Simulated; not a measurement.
Reactions of `BN([SiH3])CC`.

Computed with an electronic-structure code on PBE0-D4/def2-TZVP structures; ΔE is electronic, products minus reactants. CBS: MP2 limit from def2 TZ/QZ plus the TZ coupled-cluster correction, frozen cores. This one scheme is used for every species, atoms too. No spin–orbit coupling; open shells (•) take unrestricted orbitals. Spin–orbit coupling would lower the free atoms: a little for B, C, Si. Each species was taken in one conformer, which may not be the lowest. Close contacts that the SMILES don't draw, and that count in the energies: H···Al 1.95 Å in `BN([SiH3])[CH2][AlH2]`.

(1) Order these by ΔE at CCSD(T)/CBS, lowest first. (An estimate is asked.)
A. `BN([SiH3])CC` → `BN(C)[SiH2]C`
B. `BN([SiH3])CC` → B• + 2 C• + 10 H• + N• + Si•
C. `BN([SiH3])CC` → `CBN[SiH2]C`
D. `BN([SiH3])CC` → `B[N]CC`• + `[SiH3]`•
E. `BN([SiH3])CC` + `COCS` → `COCSC` + `BN(C)[SiH3]`
F. `BN([SiH3])CC` + `CC(N)O` → `BNC(C)O` + `CCN[SiH3]`
G. `BN([SiH3])CC` + `[AlH3]` → `BN([SiH3])[CH2][AlH2]` + CH₄
H. `BN([SiH3])CC` + `C=C=N` → `BN=C=C` + `CCN[SiH3]`

Largest T1 diagnostic: 0.021, for `B[N]CC`•.

## Answers

(1) C (-1.22 eV), G (-0.59 eV), A (-0.41 eV), F (-0.06 eV), E (+0.08 eV), H (+0.25 eV), D (+4.66 eV), B (+56.51 eV).

Wall-clock times of runs on species here (4 to 15 atoms): PBE0-D4/def2-TZVP relaxation (16 runs), 0.85 s to 1.8 min each; PBE0-D4/def2-TZVP vibrational analysis (13 runs), 1.7 s to 7.2 min each. They ran on 2 to 4 threads of various AMD EPYC, Arm Neoverse and Intel Xeon processors (where recorded). Some hosts were shared with other jobs. The program was a development build.
